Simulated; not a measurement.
Reaction (cleavage of the Zn–B bond): `O[SiH2][BH][ZnH]` + `[OH][GeH3]` → `[ZnH][O][GeH3]` + `B[SiH2]O`

Gas-phase electronic energies from the program, PBE0-D4/def2-TZVP geometries. CCSD(T)/CBS adds triple-zeta CCSD(T) − MP2 to the extrapolated MP2 energy (def2 sets, frozen cores). DFT in def2-TZVPP. B3LYP here is the variant with VWN-RPA as its local correlation; programs differ in this. For Ge outer-core shells are correlated without core-valence functions, which leaves a few kJ/mol of doubt a bond. Scalar relativity is left out up to krypton. One conformer a species, not always the lowest.

Is it downhill or uphill in electronic energy at CCSD(T)/CBS, and by how much? (Estimate.)

The calculation gave: Downhill: ΔE = -70.3 kJ/mol.

What do these levels give: B3LYP-D4, ωB97X-V, B2PLYP, B3LYP, CCSD(T)/def2-TZVPP, HF/def2-QZVPP? (An estimate is asked.)

The program gave: B3LYP-D4 -66.6, ωB97X-V -68.5, B2PLYP -74.4, B3LYP -68.0, CCSD(T)/def2-TZVPP -69.9, HF/def2-QZVPP -85.6 kJ/mol.

Largest T1 diagnostic among the species: 0.016.

In def2-TZVPP, CCSD(T) changes the Hartree–Fock value by +12.0 kJ/mol (the triples alone add +0.9 kJ/mol) and MP2 by +4.6 kJ/mol.

Wall-clock times of runs on species here (6 to 9 atoms): PBE0-D4/def2-TZVPP single point (4 runs), 0.4 to 2.8 s each; PBE0-D4/def2-TZVP vibrational analysis (3 runs), 11 to 86 s each. They ran on 2 to 4 threads of various Arm Neoverse and Intel Xeon processors. The hosts were shared, and the program was a development build.
